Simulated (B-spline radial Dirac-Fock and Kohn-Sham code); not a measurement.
# Relative intensities of the L3 lines, Bi to U

Model: a relativistic independent-particle model: LDA orbitals of the hole state, radiative multipoles to third order, Auger rates from the Coulomb interaction with a continuum orbital, Dirac-Fock energies. Program: an atomic code on a B-spline grid. Each entry is the share of the radiative L3 rate in per cent; values in brackets are the Scofield rates tabulated in xraylib.

```tsv
Z	element	Lℓ	Lα2	Lα1	Lβ6	Lβ2	radiative width (eV)
83	Bi	4.03 (4.14)	7.92 (7.90)	69.7 (69.5)	1.01 (1.03)	13.4 (13.5)	2.19
84	Po	4.08 (4.19)	7.89 (7.87)	69.5 (69.3)	1.02 (1.04)	13.5 (13.6)	2.32
85	At	4.14 (4.24)	7.86 (7.84)	69.2 (69.0)	1.04 (1.06)	13.5 (13.7)	2.45
86	Rn	4.19 (4.30)	7.84 (7.81)	68.9 (68.7)	1.06 (1.08)	13.6 (13.7)	2.59
87	Fr	4.24 (4.35)	7.81 (7.78)	68.7 (68.5)	1.07 (1.09)	13.7 (13.8)	2.74
88	Ra	4.30 (4.40)	7.78 (7.75)	68.4 (68.2)	1.09 (1.11)	13.7 (13.9)	2.90
89	Ac	4.35 (4.46)	7.75 (7.73)	68.1 (67.9)	1.11 (1.13)	13.8 (13.9)	3.06
90	Th	4.41 (4.52)	7.72 (7.70)	67.8 (67.7)	1.13 (1.15)	13.9 (14.0)	3.23
91	Pa	4.48 (4.58)	7.70 (7.68)	67.7 (67.5)	1.15 (1.17)	13.9 (14.0)	3.40
92	U	4.54 (4.64)	7.68 (7.65)	67.4 (67.2)	1.16 (1.19)	14.0 (14.1)	3.58
```

Values without a named source are computed, but for edge energies of neutral atoms, which are taken from tables.
